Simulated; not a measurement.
Wavefunction ladder for C$_{2}$H$_{7}$InO$_{2}$ (`C[CH2][In]([OH])[OH]`)

```json
{"atom": "C1", "x (Å)": "-0.360", "y (Å)": "-1.421", "z (Å)": "-1.308"}
{"atom": "C2", "x (Å)": "-1.067", "y (Å)": "-0.478", "z (Å)": "-0.341"}
{"atom": "In3", "x (Å)": "0.266", "y (Å)": "0.803", "z (Å)": "0.733"}
{"atom": "O4", "x (Å)": "1.135", "y (Å)": "0.314", "z (Å)": "2.460"}
{"atom": "O5", "x (Å)": "0.817", "y (Å)": "2.617", "z (Å)": "0.112"}
{"atom": "H6", "x (Å)": "-1.085", "y (Å)": "-2.053", "z (Å)": "-1.830"}
{"atom": "H7", "x (Å)": "0.338", "y (Å)": "-2.087", "z (Å)": "-0.795"}
{"atom": "H8", "x (Å)": "0.203", "y (Å)": "-0.879", "z (Å)": "-2.072"}
{"atom": "H9", "x (Å)": "-1.634", "y (Å)": "-1.035", "z (Å)": "0.406"}
{"atom": "H10", "x (Å)": "-1.768", "y (Å)": "0.172", "z (Å)": "-0.868"}
{"atom": "H11", "x (Å)": "1.720", "y (Å)": "0.992", "z (Å)": "2.803"}
{"atom": "H12", "x (Å)": "1.435", "y (Å)": "3.055", "z (Å)": "0.701"}
```

Total charge 0; spin multiplicity 1. Correlated methods include outer-core shells of In, which these sets cover unevenly. In takes the def2 core potential. Geometry: relaxed with PBE0-D4/def2-TZVP. It is one conformer, not always the lowest. Frozen core, restricted reference, the Gaussian-basis code of the program.

```tsv
basis	HF (Eh)	MP2 corr.	CCSD corr.	(T)	CCSD(T) total
def2-SVP	-418.57371	-0.76341	-0.80428	-0.02156	-419.39955
def2-TZVPP	-418.86988	?	?	?	?
def2-QZVPP	-418.88311	?	–	–	–
```

Problem. Fill in the withheld values. (Best estimate.)

Solution. The calculation gave: def2-TZVPP MP2 corr.: -1.13719; def2-TZVPP CCSD corr.: -1.15422; def2-TZVPP (T): -0.04237; def2-TZVPP CCSD(T) total: -420.06647; def2-QZVPP MP2 corr.: -1.38958.

Wall-clock times of runs on this molecule (12 atoms): PBE0-D4/def2-SVP single point, 1.2 s; PBE0-D4/def2-TZVPP single point, 3.8 s; CCSD(T)/def2-SVP single point, 14 s; PBE0-D4/def2-TZVP relaxation, 33 s; PBE0-D4/def2-TZVP vibrational analysis, 3.6 min; CCSD(T)/def2-TZVPP single point, 7.2 min. They ran on 4 threads of Arm Neoverse V1. The hosts were shared with other jobs. The program was a development build.
